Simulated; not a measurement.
Ideal-gas functions of `C#C[SiH2]O` at 500 K and 1 bar, from a frequency run at PBE0-D4/def2-TZVP.

Molar mass 72.14 g/mol, point group C1 (symmetry number 1), electronic degeneracy 1, moments of inertia 28.159, 149.602, 170.969 u Å². Harmonic wavenumbers (cm⁻¹, unscaled): 134, 200, 231, 377, 624, 640, 724, 739, 742, 834, 909, 924, 964, 2161, 2226, 2270, 3464, 3925.

Use S(trans) = R[1.5 ln M + 2.5 ln T − 1.1517]; rotational temperatures θ = 24.2544 K / I; S(rot) = R[ln(√π/σ · √(T³/θAθBθC)) + 1.5]; for each mode x = 1.438777 ν̃/T, S = R[x/(eˣ − 1) − ln(1 − e⁻ˣ)] and H = RT x/(eˣ − 1); 1 cm⁻¹ = 0.0119627 kJ/mol; R = 8.31446 J/(mol·K).

**Question.** By hand: the entropy, in J/(mol·K).

**Answer.** Translation 173.0. Rotation: θ = 0.8613, 0.1621, 0.1419 K, giving 111.0. Vibration, mode by mode: 16.29, 13.02, 11.86, 8.03, 4.48, 4.32, 3.57, 3.45, 3.43, 2.78, 2.35, 2.27, 2.07, 0.12, 0.10, 0.09, 0.00, 0.00, in all 78.2. Electronic 0.0. Sum 362.2 J/(mol·K).

**Question.** By hand: H − E and G − E in kJ/mol, counted from the electronic energy.

**Answer.** Zero-point energy ½ × 22088 × 0.0119627 = 132.1; thermal vibration 21.9; translation, rotation and pV give 4 RT = 16.6. H − E = 170.6 kJ/mol, and G − E = 170.6 − 500 × 362.2/1000 = -10.5 kJ/mol.

Vibration gives 22 % of the entropy, 16.3 J/(mol·K) of it from the mode under 150 cm⁻¹: soft modes count most, and the harmonic formula is weakest for them. The sum counts one conformer and one mirror image; others add a mixing term.

Wall times of runs on this molecule (8 atoms): PBE0-D4/def2-TZVP relaxation, 22 s; PBE0-D4/def2-TZVP vibrational analysis, 1.7 min. They ran on 2 threads of Arm Neoverse V1. The hosts were shared with other jobs. The program was a development build.
